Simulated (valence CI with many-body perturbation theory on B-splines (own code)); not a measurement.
## Questions on Cm XCI

Calculated by relativistic CI+MBPT: four valence electrons over a frozen Dirac-Fock core [He], radial functions for each j: 11 s, 11 p, 10 d, 8 f, 5 g, 2 h, with the one-electron correlation potential Σ1, the two-electron term Σ2, the three-electron term Σ3, Breit, model QED; selected CI, second order for the rest, scaled by the run's own slope (own B-spline code, finite nucleus).

The last digits are not significant, and no measured levels were compared; by estimate large intervals hold to a few tenths of a per cent, small ones and those within an open d or f shell to about a per cent. Among the levels kept, up to 990 cm⁻¹ of a level comes from second order outside the variational space, and about a tenth of that is noise between levels of different J, which matters for small intervals.

Levels are named by their leading jj configuration (3d3/2^4 stands for four electrons in 3d with j = 3/2), which in mixed levels can hold well under half, so a name can repeat and another be missing.

Rates and lifetimes use the calculated energies. Strong lines usually hold to 10 to 20 %, long lifetimes can be off by a factor of two.

What is the ground level?

(2s^2 2p1/2^2) J=0, composition 67 % 2s2 2p2 3P + 33 % 2s2 2p2 1S.

How well does LS coupling describe the low levels?

Among the lowest 20 levels the leading LS term, summed over configurations, holds 69 % on average. For single configurations the figures are 69 % in LS and 100 % in jj coupling. Terms mix most in the J = 1 level at 44666 × 10³ cm⁻¹, where the leading one holds 32 %.

Among levels below 233270 × 10³ cm⁻¹, which E1 lines absorb most strongly from the ground level?

to (2s^2 2p1/2 3d3/2) J=1 at 0.05757 nm, f = 0.940; to (2s 2p1/2^2 2p3/2) J=1 at 0.2239 nm, f = 0.440; to (2s 2p1/2^2 3p1/2) J=1 at 0.06082 nm, f = 0.286.

Name the longest-lived excited levels whose lifetime is computed, and their main decay.

(2s^2 2p1/2 2p3/2) J=2 at 39923 × 10³ cm⁻¹ lives 86.3 ps, mostly by E2 to (2s^2 2p1/2^2) J=0; (2s 2p1/2^2 2p3/2) J=2 at 43634 × 10³ cm⁻¹ lives 14.7 ps, mostly by E1 to (2s^2 2p1/2 2p3/2) J=1; (2s^2 2p1/2 2p3/2) J=1 at 39798 × 10³ cm⁻¹ lives 1.48 ps, mostly by M1 to (2s^2 2p1/2^2) J=0.

What is the ionisation energy?

34587 eV; NIST lists 34600 ± 300 eV (theoretical).

Cost: the calculation behind this took 2.2 min (wall time) on one thread of Intel Xeon Platinum 8259CL (Skylake/Cascade Lake). The host was shared with other jobs.
